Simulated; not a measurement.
Species: Sb I. Configuration: [Kr] 4d10 5s2 5p3. Calculated with a radial shooting solver on a logarithmic mesh with Libxc functionals: scalar-relativistic Kohn-Sham, TASK exchange with Perdew-Wang LDA correlation, spin-unpolarised, spherical densities, finite nucleus; meta-GGA in the generalised Kohn-Sham scheme; Fermi nuclear charge, rms radius 4.6802 fm.

Normalised radial functions P(r) = r R(r), r in bohr:

| r | 4s | 5p |
|---|---|---|
| 0.001136 | 0.0650 | 0.0004 |
| 0.001312 | 0.0736 | 0.0005 |
| 0.001527 | 0.0837 | 0.0006 |
| 0.001764 | 0.0945 | 0.0008 |
| 0.002037 | 0.1064 | 0.0011 |
| 0.002352 | 0.1195 | 0.0014 |
| 0.002717 | 0.1338 | 0.0017 |
| 0.003163 | 0.1503 | 0.0023 |
| 0.003652 | 0.1670 | 0.0029 |
| 0.004218 | 0.1849 | 0.0038 |
| 0.004871 | 0.2034 | 0.0049 |
| 0.005626 | 0.2225 | 0.0062 |
| 0.006497 | 0.2414 | 0.0080 |
| 0.007564 | 0.2606 | 0.0104 |
| 0.008735 | 0.2769 | 0.0132 |
| 0.01009 | 0.2903 | 0.0168 |
| 0.01165 | 0.2992 | 0.0212 |
| 0.01346 | 0.3017 | 0.0266 |
| 0.01566 | 0.2953 | 0.0336 |
| 0.01809 | 0.2783 | 0.0416 |
| 0.02089 | 0.2481 | 0.0509 |
| 0.02413 | 0.2029 | 0.0616 |
| 0.02786 | 0.1412 | 0.0735 |
| 0.03244 | 0.0578 | 0.0871 |
| 0.03746 | -0.0371 | 0.1001 |
| 0.04327 | -0.1433 | 0.1122 |
| 0.04997 | -0.2537 | 0.1221 |
| 0.05771 | -0.3577 | 0.1277 |
| 0.06718 | -0.4451 | 0.1266 |
| 0.07758 | -0.4896 | 0.1165 |
| 0.0896 | -0.4802 | 0.0953 |
| 0.1035 | -0.4040 | 0.0619 |
| 0.1195 | -0.2563 | 0.0169 |
| 0.138 | -0.0451 | -0.0368 |
| 0.1607 | 0.2202 | -0.0968 |
| 0.1856 | 0.4691 | -0.1477 |
| 0.2143 | 0.6621 | -0.1820 |
| 0.2475 | 0.7454 | -0.1892 |
| 0.2858 | 0.6783 | -0.1615 |
| 0.3327 | 0.4314 | -0.0927 |
| 0.3843 | 0.0592 | 0.0028 |
| 0.4438 | -0.3825 | 0.1118 |
| 0.5125 | -0.8115 | 0.2135 |
| 0.5919 | -1.1403 | 0.2829 |
| 0.6891 | -1.3092 | 0.2981 |
| 0.7958 | -1.2845 | 0.2467 |
| 0.9191 | -1.1135 | 0.1348 |
| 1.061 | -0.8609 | -0.0204 |
| 1.226 | -0.5954 | -0.1933 |
| 1.427 | -0.3566 | -0.3682 |
| 1.648 | -0.1939 | -0.5079 |
| 1.903 | -0.0930 | -0.6067 |
| 2.198 | -0.0394 | -0.6537 |
| 2.539 | -0.0146 | -0.6483 |
| 2.932 | -0.0046 | -0.5973 |
| 3.413 | -0.0011 | -0.5061 |
| 3.942 | -0.0003 | -0.3998 |
| 4.552 | 0.0000 | -0.2908 |
| 5.257 | 0.0000 | -0.1945 |
| 6.072 | 0.0000 | -0.1201 |
| 7.068 | 0.0000 | -0.0663 |
| 8.163 | 0.0000 | -0.0343 |
| 9.427 | 0.0000 | -0.0159 |

4s: eigenvalue -154.06 eV, 3 radial nodes at r = 0.0355, 0.142, 0.392 bohr, <r> = 0.795 bohr, 90 % of the charge inside 1.15 bohr. 5p: eigenvalue -5.083 eV, 3 radial nodes at r = 0.125, 0.383, 1.04 bohr, <r> = 2.83 bohr, 90 % of the charge inside 4.28 bohr.

The run behind this took 0.17 s of wall time on one thread of Arm Neoverse N1. The host was shared, so the time is rough.
